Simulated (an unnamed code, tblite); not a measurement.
Cost and result up the ladder for Ga(S2COMe)3 (C₆H₉GaO₃S₆) (25 atoms). Total charge 0; singlet. Geometry: r2SCAN-D4/def2-SVP.

```tsv
atom	x (Å)	y (Å)	z (Å)
Ga1	0.0591	0.6183	0.0916
S2	1.8842	1.4260	1.4621
C3	1.5575	0.0147	2.3652
O4	2.3112	-0.1860	3.4325
C5	2.0844	-1.3421	4.2421
S6	0.3200	-1.0616	1.8933
H7	2.8204	-1.2851	5.0523
H8	1.0604	-1.3295	4.6456
H9	2.2298	-2.2576	3.6484
S10	0.3906	2.1047	-1.7901
C11	1.3229	0.8052	-2.3874
O12	1.8987	0.9882	-3.5631
C13	2.7073	-0.0529	-4.1160
S14	1.4861	-0.6399	-1.4942
H15	3.0721	0.3333	-5.0748
H16	3.5482	-0.2799	-3.4432
H17	2.1066	-0.9629	-4.2667
S18	-1.7210	1.8533	1.1709
C19	-2.7182	0.8002	0.2703
O20	-4.0222	0.9632	0.4125
C21	-4.9169	0.1216	-0.3187
S22	-2.0417	-0.3895	-0.7493
H23	-5.9252	0.4459	-0.0366
H24	-4.7574	0.2451	-1.4007
H25	-4.7570	-0.9328	-0.0459
```

The unnamed code on 2 threads of AMD EPYC 7R13 on a shared host and a share (18 GiB) of an NVIDIA H100 80GB HBM3; xTB runs through tblite. Times are rough, summed over both states, and most runs start from the orbitals of an earlier one. PBE0-D4/def2-TZVP serves as the yardstick here, not as an exact answer. The other state is a doublet.

The xTB rows come from tblite. B3LYP takes the VWN-RPA correlation. Single mean-field runs in def2-TZVP are fitted with def2-universal-jkfit.

Run but left out: PBE-D4/def2-TZVP (charge +1 doublet: an occupied level 0.08 eV above an empty one).

Raw xTB energies of ions are shifted by several eV.

| level | functions | wall time |
| --- | --- | --- |
| GFN2-xTB | 108 | – |
| GFN1-xTB | 117 | – |
| B3LYP-D4/def2-TZVP (with forces) | 603 | 17 s |
| PBE0-D4/def2-TZVP | 603 | 17 s |

(1) Estimate what each level gives for the vertical IE (eV).

Answers

(1) 
```json
{"level": "GFN2-xTB", "vertical IE (eV)": "12.74", "difference from PBE0-D4/def2-TZVP (eV)": "4.62"}
{"level": "GFN1-xTB", "vertical IE (eV)": "12.55", "difference from PBE0-D4/def2-TZVP (eV)": "4.44"}
{"level": "B3LYP-D4/def2-TZVP (with forces)", "vertical IE (eV)": "8.04", "difference from PBE0-D4/def2-TZVP (eV)": "-0.07"}
{"level": "PBE0-D4/def2-TZVP", "vertical IE (eV)": "8.11", "difference from PBE0-D4/def2-TZVP (eV)": "0.00"}
```
